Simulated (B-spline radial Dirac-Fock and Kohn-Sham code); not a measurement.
**Binding energies of Pa⁵⁺ at several levels of theory**

System: protactinium as Pa⁵⁺, [Xe] 4f14 5d10 6s2 6p6.

The density-functional columns are spherical, spin-unpolarised Dirac-Kohn-Sham results without Breit or QED terms: −ε is minus the orbital energy of the initial state and ΔSCF the difference of two total energies. The reference in the last column comes from Dirac-Fock (average of configuration) total-energy differences with a finite nucleus, the Breit interaction including its frequency dependence, and self-energy and vacuum-polarisation corrections. All numbers are from a B-spline atomic structure program, in eV; a selection of levels is shown. For the 1s level of heavy atoms much of the gap between ΔSCF and the reference is the Breit and QED part, -708.1 eV here; for other levels the error of the functional can be larger.

```
level    PBE −ε  PBE ΔSCF    LDA −ε  LDA ΔSCF  Dirac-Fock
   1s  112683.9  113446.0  112600.9  113360.0    112657.3
   2s   21004.5   21152.2   20991.1   21139.2     21178.8
2p1/2   20268.0   20461.0   20261.4   20454.5     20377.6
2p3/2   16643.2   16794.5   16640.3   16791.8     16795.1
   3s    5323.9    5370.8    5320.3    5367.4      5437.6
3p1/2    4984.8    5035.6    4983.2    5034.2      5076.4
3p3/2    4152.1    4196.2    4151.6    4195.8      4246.1
3d3/2    3605.6    3658.5    3605.9    3658.8      3675.6
3d5/2    3435.7    3486.3    3436.0    3486.6      3508.5
   4s    1387.7    1410.5    1386.0    1408.8      1456.9
4p1/2    1234.6    1257.5    1233.8    1256.7      1294.2
4p3/2    1018.7    1039.7    1017.9    1038.9      1077.1
4d3/2     772.3     793.5     772.2     793.4       816.6
4d5/2     732.5     753.1     732.3     753.0       776.5
4f5/2     409.0     430.3     409.5     430.8       432.4
4f7/2     398.8     419.8     399.2     420.2       422.5
   5s     348.3     361.0     348.5     361.3       376.7
5p1/2     289.2     301.6     289.6     302.0       311.8
5p3/2     238.7     250.1     238.7     250.2       261.4
5d3/2     151.5     162.1     151.7     162.3       162.3
5d5/2     143.9     154.3     144.1     154.5       154.7
   6s     95.42     102.7     95.77     103.1       105.2
6p1/2     77.22     84.01     77.56     84.38       82.85
6p3/2     67.32     73.53     67.54     73.78       72.53
```

Task: Order the estimates of the K (1s) level by their distance from the Dirac-Fock value, nearest first.
A. PBE −ε
B. LDA −ε
C. PBE ΔSCF
D. LDA ΔSCF

Result: A (26.6 eV), B (56.4 eV), D (702.7 eV), C (788.7 eV).

An eigenvalue near the reference for a deep level is a cancellation of errors: it lacks relaxation, carries self-interaction and omits Breit and QED terms.

For the outermost level NIST gives 72 ± 2 eV (theoretical); the differences from it are PBE −ε -4.68, PBE ΔSCF +1.53, LDA −ε -4.46, LDA ΔSCF +1.78, Dirac-Fock +0.53 eV.

Values without a named source are computed, but for edge energies of neutral atoms, which are taken from tables.
